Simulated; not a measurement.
Np+, configuration [Rn] 5f3 7s2 7p1 (not the ground configuration).

Method: scalar-relativistic Kohn-Sham, r2SCAN, spin-polarised, spherical densities, finite nucleus; open shells are filled with parallel spins first (spin-orbit coupling, left out, can overturn this in heavy ions); meta-GGA in the generalised Kohn-Sham scheme; Fermi nuclear charge, rms radius 5.7436 fm; computed with a radial shooting solver on a logarithmic mesh with Libxc functionals.

Energy parts (hartree):
| part | energy |
|---|---|
| total | -28751.2406 |
| kinetic | 33922.8761 |
| electron-nucleus | -72822.7465 |
| Hartree | 10629.3712 |
| exchange-correlation | -480.7414 |

Orbitals (lengths in bohr, moments of r in powers of bohr):
orbital  occ.  eigenvalue (hartree)   <1/r>
1s up       1             -4379.552   125.0
1s down     1             -4379.552   125.0
2s down     1             -824.1706   29.49
2s up       1             -824.1704   29.49
2p up       3             -682.5665   24.49
2p down     3             -682.5664   24.49
3s up       1             -209.8813   10.87
3s down     1             -209.8647   10.87
3p up       3             -170.5341   9.467
3p down     3             -170.5168   9.467
3d up       5             -136.7829   8.762
3d down     5             -136.7698   8.763
4s up       1             -54.62505   4.742
4s down     1             -54.61677   4.741
4p up       3             -41.72888   4.168
4p down     3             -41.72326   4.168
4d up       5             -28.84985   3.763
4d down     5             -28.84301   3.762
4f up       7             -15.29760   3.417
4f down     7             -15.28340   3.417
5s up       1             -12.73742   2.134
5s down     1             -12.68783   2.140
5p up       3              -8.74470   1.844
5p down     3              -8.67495   1.850
5d up       5              -4.52489   1.538
5d down     5              -4.43594   1.544
6s up       1              -2.41602  0.9335
6s down     1              -2.33774  0.9226
6p up       3              -1.39726  0.7580
6p down     3              -1.34306  0.7455
5f up       3              -0.70084   1.020
5f down     0              -0.60880   1.008
7s up       1              -0.45981  0.3584
7s down     1              -0.42666  0.3643
7p up       1              -0.27618  0.2827
7p down     0              -0.23023  0.2928

The highest occupied level is 7p up at -7.515 eV. The configuration is held as typed, so some empty levels lie below it. The electron density at the nucleus is 7.464e+06 e/bohr^3 (large components only). The spin density at the nucleus is -15.15 e/bohr^3 (1s -0.33, 2s -0.35, 3s -11.46, 4s 15.15, 5s -51.40, 6s 47.71, 7s -14.47).

Time and hardware: the calculation behind this took 0.27 s of wall time on one thread (processor not recorded).
